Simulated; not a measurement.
Results of a calculation; reference values are marked as such.
Cm+, 95 electrons, occupied as [Rn] 5f7 7s2 (the NIST ground configuration).

Level of theory: Dirac Kohn-Sham, Wu-Cohen GGA, spin-unpolarised, spherical densities, point nucleus; open shells fill j = l - 1/2 first (a radial shooting solver on a logarithmic mesh with Libxc functionals).

Energy parts (hartree):
| part | energy |
|---|---|
| total | -31364.5154 |
| kinetic | 39500.1870 |
| electron-nucleus | -81932.8483 |
| Hartree | 11584.6644 |
| exchange-correlation | -516.5185 |

Orbitals (lengths in bohr, moments of r in powers of bohr; <r^-3> diverges for s and p1/2):
| orbital | occ. | eigenvalue (hartree) | <r^-3> | <r^2> | small-component weight |
|---|---|---|---|---|---|
| 1s1/2 | 2 | -4727.432 | - | 0.0002310 | 1.41e-01 |
| 2s1/2 | 2 | -897.6807 | - | 0.003380 | 3.36e-02 |
| 2p1/2 | 2 | -866.5051 | - | 0.002308 | 3.37e-02 |
| 2p3/2 | 4 | -692.1335 | 41290 | 0.003469 | 2.79e-02 |
| 3s1/2 | 2 | -229.9505 | - | 0.02191 | 1.16e-02 |
| 3p1/2 | 2 | -215.8311 | - | 0.01961 | 1.15e-02 |
| 3p3/2 | 4 | -175.1997 | 10440 | 0.02568 | 9.84e-03 |
| 3d3/2 | 4 | -153.3274 | 1865 | 0.01916 | 9.74e-03 |
| 3d5/2 | 6 | -145.2992 | 1399 | 0.02076 | 9.33e-03 |
| 4s1/2 | 2 | -60.32109 | - | 0.1007 | 4.28e-03 |
| 4p1/2 | 2 | -53.89108 | - | 0.09997 | 4.17e-03 |
| 4p3/2 | 4 | -43.06900 | 2819 | 0.1265 | 3.52e-03 |
| 4d3/2 | 4 | -32.98490 | 477.4 | 0.1245 | 3.30e-03 |
| 4d5/2 | 6 | -31.02706 | 347.7 | 0.1327 | 3.15e-03 |
| 4f5/2 | 6 | -17.74840 | 88.17 | 0.1232 | 2.81e-03 |
| 4f7/2 | 8 | -17.21985 | 82.04 | 0.1272 | 2.75e-03 |
| 5s1/2 | 2 | -13.94726 | - | 0.4210 | 1.43e-03 |
| 5p1/2 | 2 | -11.37307 | - | 0.4531 | 1.33e-03 |
| 5p3/2 | 4 | -8.67600 | 699.3 | 0.5740 | 1.10e-03 |
| 5d3/2 | 4 | -4.93083 | 99.91 | 0.7090 | 8.93e-04 |
| 5d5/2 | 6 | -4.52902 | 71.56 | 0.7597 | 8.41e-04 |
| 5f5/2 | 6 | -0.54583 | 9.013 | 1.796 | 4.19e-04 |
| 5f7/2 | 1 | -0.49471 | 8.119 | 1.922 | 3.99e-04 |
| 6s1/2 | 2 | -2.32833 | - | 2.026 | 3.52e-04 |
| 6p1/2 | 2 | -1.56761 | - | 2.527 | 2.82e-04 |
| 6p3/2 | 4 | -1.12839 | 107.4 | 3.440 | 2.07e-04 |
| 6d3/2 | 0 | -0.33664 | 7.077 | 8.236 | 8.54e-05 |
| 6d5/2 | 0 | -0.30929 | 4.760 | 9.175 | 7.58e-05 |
| 7s1/2 | 2 | -0.38766 | - | 13.38 | 5.19e-05 |
| 7p1/2 | 0 | -0.24864 | - | 19.94 | 3.45e-05 |
| 7p3/2 | 0 | -0.20285 | 11.75 | 26.28 | 2.72e-05 |

The highest occupied level is 7s1/2 at -10.549 eV. Summed over all electrons, <r^2> = 78.14 bohr^2, which gives a Langevin (diamagnetic) susceptibility term of -61.9 x 10^-6 cm^3/mol. The density falls to 0.001 e/bohr^3 at r = 4.79 bohr.

Time and hardware: the calculation behind this took 0.34 s of wall time on one thread (processor not recorded).
